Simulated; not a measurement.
Reactions of `C[CH2][AlH][OH]`.

Calculated with an electronic-structure code (gas phase, PBE0-D4/def2-TZVP geometries, no zero-point term in ΔE). CCSD(T)/CBS adds triple-zeta CCSD(T) − MP2 to the extrapolated MP2 energy (def2 sets, frozen cores). This one scheme is used for every species. Functionals use def2-TZVPP. def2 core potentials past Kr. For Br, Ge, Te outer-core shells are correlated without core-valence functions, which leaves a few kJ/mol of doubt a bond. Scalar relativity is left out up to krypton. Each species was taken in one conformer, which may not be the lowest.

| reaction | PBE-D4 (kcal/mol) | r2SCAN-D4 (kcal/mol) | ωB97M-V (kcal/mol) |
| --- | --- | --- | --- |
| `C[CH2][AlH][OH]` + `C[SiH2]C(N)F` → `N[CH](F)[AlH][OH]` + `CC[SiH2]C` | 0.0 | 0.6 | 0.5 |
| `C[CH2][AlH][OH]` + `N[SiH2]CCl` → `CN[SiH2]CCl` + `[CH3][AlH][OH]` | 4.2 | 4.5 | 4.6 |
| `C[CH2][AlH][OH]` + `[Br][Al]1[O][SiH2]1` → `C[CH2][AlH][Br]` + `[OH][Al]1[O][SiH2]1` | -0.5 | -0.8 | -0.9 |
| `C[CH2][AlH][OH]` + `CCB(Cl)Cl` → `C[CH2][AlH][CH2]C` + `OB(Cl)Cl` | 7.8 | 9.1 | 8.8 |
| `C[CH2][AlH][OH]` + `C=CC(=C)[SiH3]` → `C[CH2][AlH][SiH3]` + `C=CC(=C)O` | 37.8 | 41.7 | 44.7 |
| `C[CH2][AlH][OH]` + HBr → `C[CH2][AlH][Br]` + H₂O | -8.0 | -7.6 | -7.6 |
| `C[CH2][AlH][OH]` + `CB(O)CN` → `C[CH2][AlH][CH2]N` + `CB(O)O` | 7.3 | 8.7 | 8.3 |
| `C[CH2][AlH][OH]` + `[AlH3]` → `C[CH2][AlH][AlH2]` + H₂O | 29.0 | 34.0 | 36.3 |
| `C[CH2][AlH][OH]` + `[CH3][Ge][Cl]` → `C[CH2][Al]([OH])[Cl]` + `[CH3][GeH]` | -6.4 | -8.5 | -8.7 |
| `C[CH2][AlH][OH]` + H₂Te → `C[CH2][AlH][TeH]` + H₂O | 1.0 | 3.1 | 4.0 |

**Question.** Give the CCSD(T)/CBS values in the same order. (Best estimate.)

**Answer.** Computed: 0.4, 5.0, -0.9, 10.0, 45.7, -8.7, 8.9, 32.9, -9.1, 1.3 kcal/mol.

Largest T1 diagnostic: 0.015, for `[OH][Al]1[O][SiH2]1`.

Wall times of runs on species here (2 to 16 atoms): PBE-D4/def2-TZVPP single point (28 runs), 0.25 to 4.7 s each; PBE0-D4/def2-TZVP vibrational analysis (21 runs), 0.8 s to 5 min each. They ran on 2 to 4 threads of various AMD EPYC, Arm Neoverse and Intel Xeon processors (where recorded). Some hosts were shared, so the times are rough. The program was a development build.
